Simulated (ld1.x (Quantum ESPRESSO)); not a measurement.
## Pseudopotential generation for Cm: ultrasoft, PBE, fully relativistic.

ld1.x (Quantum ESPRESSO) 7.5 input, shortened:

```
&input
   title='Cm', zed=96., rel=2, dft='PBE', iswitch=3,
   config='[Rn] 5f7 6d1 7s1.75 7p0', rel_dist='average'
 /
 &inputp
   pseudotype=3, tm=.true., lloc=-1, rcloc=1.10,
   nlcc=.false.,
   which_augfun='PSQ', rmatch_augfun=0.75
 /
8
6S  1  0   2.00   0.00  1.70  2.00  0.0
7S  2  0   1.75   0.00  1.70  2.00  0.0
6P  2  1   6.00   0.00  2.65  2.85  0.0
7P  3  1   0.00   0.00  2.65  2.85  0.0
6D  3  2   1.00   0.00  2.15  2.80  0.0
6D  3  2   0.00   0.25  2.15  2.80  0.0
5F  4  3   7.00   0.00  1.10  1.30  0.0
5F  4  3   0.00   2.90  1.10  1.30  0.0
 &test
   configts(1)='5f7 6s2 6p6 6d1 7s1.75 7p0'
 /
```

Open shells are filled in proportion to 2j + 1 (rel_dist='average').

All-electron outer shells of the reference configuration (PBE, scalar-relativistic, ld1.x):

```csv
shell,level (eV),outermost node (bohr),outermost maximum (bohr)
5p,-248.98,0.38,0.65
5d,-122.53,0.40,0.73
6s,-57.54,0.72,1.23
6p,-27.44,0.82,1.49
5f,-8.29,0.40,0.91
7s,-5.80,1.60,3.19
6d,-3.36,0.98,2.22
7p,-2.12,2.05,4.59
```

(1) Is the overlap operator S = 1 + Σ q|β⟩⟨β| positive definite (Bessel basis up to 400 Ry)?

Results:

(1) No: its lowest eigenvalue is -0.792, in the p1/2 channel, so the generalised eigenproblem breaks down once the basis is large enough.

Its largest configuration-test error is 0.0 meV (5f7 6s2 6p6 6d1 7s2 7p0). Test run stopped at test 2 of 7 (negative rho).

A Bessel basis up to 400 Ry misses an occupied level by 0.05 Ry, so cutoffs and ghosts were not judged. Its overlap operator is not positive definite in a basis up to 400 Ry (lowest eigenvalue s -0.15, p1/2 -0.79, p3/2 -0.51), so the file is unfit for use: the generalised eigenproblem breaks down once the basis is large enough, and its test numbers describe a broken file.

The run behind this took 5.3 s of wall time on one thread (processor not recorded).
